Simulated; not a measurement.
Ga4+, 27 electrons, occupied as [Ar] 3d8.75 4p0.25 (fractional occupations, a model configuration). Method: non-relativistic Kohn-Sham, r2SCAN, spin-polarised, spherical densities, point nucleus; open shells are filled with parallel spins first; meta-GGA in the generalised Kohn-Sham scheme; computed with a radial shooting solver on a logarithmic mesh with Libxc functionals.

Local quantities along the radius. ELF = 1/(1 + alpha^2) is the electron localisation function; alpha = (tau - tau_W)/tau_unif compares the Pauli kinetic energy density with that of the uniform gas (summed over spins); -r V(r) is the screened charge that the Kohn-Sham potential of spin up presents (atomic units); s = |grad rho|/(2 (3 pi^2)^(1/3) rho^(4/3)) is the reduced gradient; r v_xc is r times the local exchange-correlation potential of spin up (hartree bohr, multiplicative part alone).

| r (bohr) | ELF | alpha | -r V(r) | s | r v_xc |
|---|---|---|---|---|---|
| 0.00186 | 1.000 | 0.01605 | 30.82 | 0.3810 | -0.08865 |
| 0.002114 | 1.000 | 0.01639 | 30.79 | 0.3830 | -0.09613 |
| 0.002422 | 1.000 | 0.01681 | 30.75 | 0.3854 | -0.1051 |
| 0.002753 | 1.000 | 0.01728 | 30.71 | 0.3880 | -0.1146 |
| 0.003154 | 1.000 | 0.01787 | 30.67 | 0.3912 | -0.1259 |
| 0.003585 | 1.000 | 0.01852 | 30.61 | 0.3946 | -0.1379 |
| 0.004107 | 1.000 | 0.01935 | 30.55 | 0.3988 | -0.1521 |
| 0.004668 | 1.000 | 0.02028 | 30.49 | 0.4034 | -0.1671 |
| 0.005348 | 1.000 | 0.02147 | 30.41 | 0.4090 | -0.1847 |
| 0.006078 | 0.999 | 0.02282 | 30.32 | 0.4150 | -0.2031 |
| 0.006963 | 0.999 | 0.02458 | 30.22 | 0.4225 | -0.2246 |
| 0.007914 | 0.999 | 0.02663 | 30.11 | 0.4306 | -0.2469 |
| 0.009067 | 0.999 | 0.02934 | 29.97 | 0.4405 | -0.2726 |
| 0.01031 | 0.999 | 0.03257 | 29.82 | 0.4514 | -0.2989 |
| 0.01181 | 0.999 | 0.03697 | 29.65 | 0.4649 | -0.3290 |
| 0.01342 | 0.998 | 0.04237 | 29.46 | 0.4797 | -0.3592 |
| 0.01537 | 0.998 | 0.04998 | 29.24 | 0.4979 | -0.3931 |
| 0.01747 | 0.996 | 0.05967 | 29.01 | 0.5179 | -0.4265 |
| 0.02002 | 0.995 | 0.07394 | 28.73 | 0.5427 | -0.4635 |
| 0.02275 | 0.991 | 0.09298 | 28.43 | 0.5696 | -0.4993 |
| 0.02607 | 0.985 | 0.1224 | 28.09 | 0.6025 | -0.5384 |
| 0.02963 | 0.974 | 0.1638 | 27.73 | 0.6372 | -0.5766 |
| 0.03394 | 0.949 | 0.2309 | 27.30 | 0.6771 | -0.6182 |
| 0.03858 | 0.903 | 0.3287 | 26.87 | 0.7149 | -0.6546 |
| 0.0442 | 0.807 | 0.4893 | 26.34 | 0.7489 | -0.6711 |
| 0.05023 | 0.662 | 0.7141 | 25.75 | 0.7641 | -0.6333 |
| 0.05755 | 0.483 | 1.035 | 25.03 | 0.7449 | -0.5574 |
| 0.06541 | 0.352 | 1.357 | 24.37 | 0.6776 | -0.5569 |
| 0.07494 | 0.290 | 1.566 | 23.68 | 0.5560 | -0.6199 |
| 0.08517 | 0.304 | 1.512 | 22.98 | 0.4279 | -0.6976 |
| 0.09758 | 0.395 | 1.237 | 22.12 | 0.3272 | -0.7250 |
| 0.1109 | 0.532 | 0.9386 | 21.37 | 0.2902 | -0.8588 |
| 0.1271 | 0.673 | 0.6978 | 20.47 | 0.3064 | -0.9563 |
| 0.1444 | 0.760 | 0.5618 | 19.54 | 0.3569 | -1.005 |
| 0.1654 | 0.799 | 0.5009 | 18.50 | 0.4340 | -1.035 |
| 0.188 | 0.787 | 0.5197 | 17.51 | 0.5205 | -1.066 |
| 0.2154 | 0.703 | 0.6498 | 16.41 | 0.6162 | -1.057 |
| 0.2448 | 0.530 | 0.9421 | 15.26 | 0.6822 | -0.9360 |
| 0.2805 | 0.316 | 1.470 | 14.04 | 0.6631 | -0.8377 |
| 0.3188 | 0.222 | 1.874 | 13.07 | 0.5148 | -0.9287 |
| 0.3653 | 0.260 | 1.689 | 11.81 | 0.3100 | -0.8393 |
| 0.4151 | 0.417 | 1.183 | 10.99 | 0.2140 | -1.130 |
| 0.4756 | 0.614 | 0.7922 | 9.983 | 0.2325 | -1.285 |
| 0.5406 | 0.728 | 0.6111 | 9.024 | 0.3059 | -1.361 |
| 0.6193 | 0.775 | 0.5393 | 8.040 | 0.4076 | -1.358 |
| 0.7039 | 0.772 | 0.5429 | 7.256 | 0.5184 | -1.350 |
| 0.8064 | 0.728 | 0.6113 | 6.572 | 0.6589 | -1.311 |
| 0.9166 | 0.640 | 0.7500 | 6.025 | 0.8227 | -1.210 |
| 1.05 | 0.491 | 1.018 | 5.503 | 1.045 | -1.010 |
| 1.193 | 0.318 | 1.464 | 5.073 | 1.314 | -0.7757 |
| 1.367 | 0.160 | 2.289 | 4.792 | 1.673 | -0.6217 |
| 1.554 | 0.073 | 3.557 | 4.654 | 2.066 | -0.5540 |
| 1.78 | 0.034 | 5.318 | 4.558 | 2.490 | -0.5019 |
| 2.024 | 0.023 | 6.572 | 4.484 | 2.848 | -0.4524 |
| 2.318 | 0.022 | 6.665 | 4.424 | 3.267 | -0.4078 |
| 2.635 | 0.025 | 6.224 | 4.368 | 3.947 | -0.3608 |
| 3.019 | 0.024 | 6.394 | 4.292 | 5.338 | -0.2890 |
| 3.431 | 0.015 | 8.008 | 4.221 | 7.748 | -0.2198 |
| 3.931 | 0.006 | 12.92 | 4.159 | 12.50 | -0.1590 |
| 4.468 | 0.002 | 25.20 | 4.108 | 21.16 | -0.1075 |
| 5.119 | 0.000 | 64.11 | 4.061 | 40.49 | -0.06055 |

On this mesh the ELF has minima near r = 0.075, 0.32 bohr, which separate the shells, and maxima near 0.17 (0.80), 0.62 (0.77).

Self-consistent cycle (total energy in hartree, residual of the potential): 1: -1910.474710, 1e+01; 2: -1917.258539, 5e+00; 3: -1919.949255, 8e-01; 4: -1919.953753, 7e-01; 5: -1920.031801, 6e-02; 6: -1920.032325, 2e-02; 7: -1920.032362, 2e-03; 8: -1920.032362, 2e-04; 9: -1920.032362, 1e-05; 10: -1920.032362, 9e-06; 11: -1920.032362, 4e-06; 12: -1920.032362, 1e-07.

The calculation behind this took 0.13 s (wall time) on one thread (processor not recorded).
